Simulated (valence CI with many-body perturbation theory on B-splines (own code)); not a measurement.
# Ac⁸²⁺: what each term of the Hamiltonian does

Computed by configuration interaction combined with many-body perturbation theory (CI+MBPT): five valence electrons over a frozen Dirac-Fock core [He], a basis of 9 s, 9 p, 8 d, 6 f, 3 g, 1 h functions for each j, with the one-electron correlation potential Σ1 (screened to all orders), the two-electron term Σ2, the three-electron term Σ3, Breit, model QED; selected single and double excitations, second order for the rest (own B-spline code, finite nucleus).

The last digits are not significant, and no measured levels were compared; by estimate large intervals hold to a few tenths of a per cent, small ones and those within an open d or f shell to about a per cent. Among the levels kept, up to 1200 cm⁻¹ of a level comes from second order outside the variational space, and about a tenth of that is noise between levels of different J, which matters for small intervals.

Each rung adds one term. CI alone is the Dirac-Coulomb CI over the frozen core; QED comes last and gives the full result, which names the levels. Energies are above (2s^2 2p1/2^2 2p3/2) J=3/2 on the same rung, in × 10³ cm⁻¹.

Levels are named by their leading jj configuration (3d3/2^4 stands for four electrons in 3d with j = 3/2), which in mixed levels can hold well under half, so a name can repeat and another be missing. Letters in brackets count levels of one name in rising energy.

```csv
Level,CI alone
(2s^2 2p1/2 2p3/2^2) J=3/2,27326
(2s^2 2p1/2 2p3/2^2) J=5/2,27647
(2s^2 2p1/2 2p3/2^2) J=1/2,28051
(2s 2p1/2^2 2p3/2^2) J=5/2,31238
(2s 2p1/2^2 2p3/2^2) J=1/2,32206
(2s 2p1/2^2 2p3/2^2) J=3/2,32310
(2s^2 2p3/2^3) J=3/2,55502
(2s 2p1/2 2p3/2^3) J=3/2 [a],58788
(2s 2p1/2 2p3/2^3) J=5/2,59300
(2s 2p1/2 2p3/2^3) J=1/2,59892
(2s 2p1/2 2p3/2^3) J=3/2 [b],60009
(2p1/2^2 2p3/2^3) J=3/2,64169
(2s 2p3/2^4) J=1/2,87423
(2p1/2 2p3/2^4) J=1/2,91831
(2s^2 2p1/2^2 3s) J=1/2,102278
(2s^2 2p1/2^2 3p1/2) J=1/2,103435
```

**Question.** What do these energies become with core correlation, Breit and QED?

**Answer.** (2s^2 2p1/2 2p3/2^2) J=3/2 27007 (-318.75); (2s^2 2p1/2 2p3/2^2) J=5/2 27182 (-464.52); (2s^2 2p1/2 2p3/2^2) J=1/2 27774 (-277.41); (2s 2p1/2^2 2p3/2^2) J=5/2 30810 (-427.57); (2s 2p1/2^2 2p3/2^2) J=1/2 31932 (-273.94); (2s 2p1/2^2 2p3/2^2) J=3/2 31942 (-368.01); (2s^2 2p3/2^3) J=3/2 54874 (-627.05); (2s 2p1/2 2p3/2^3) J=3/2 [a] 58134 (-653.80); (2s 2p1/2 2p3/2^3) J=5/2 58486 (-813.69); (2s 2p1/2 2p3/2^3) J=1/2 59240 (-651.28); (2s 2p1/2 2p3/2^3) J=3/2 [b] 59277 (-731.78); (2p1/2^2 2p3/2^3) J=3/2 63472 (-697.37); (2s 2p3/2^4) J=1/2 86487 (-936.40); (2p1/2 2p3/2^4) J=1/2 90812 (-1019.0); (2s^2 2p1/2^2 3s) J=1/2 102213 (-64.62); (2s^2 2p1/2^2 3p1/2) J=1/2 103370 (-64.49).

**Question.** How does the ionisation energy move along the ladder, and which term matters most?

**Answer.** CI alone 24787, + Σ1 24787, + Σ2 24787, + Σ3 24787, + Breit 24763, + QED 24758 eV. The largest step is Breit, -24 eV. NIST lists 24760 ± 170 eV (theoretical).

Time and hardware: the run behind this took 91 s on one thread of AMD EPYC 9R45 (Zen 5). The host was shared with other jobs.
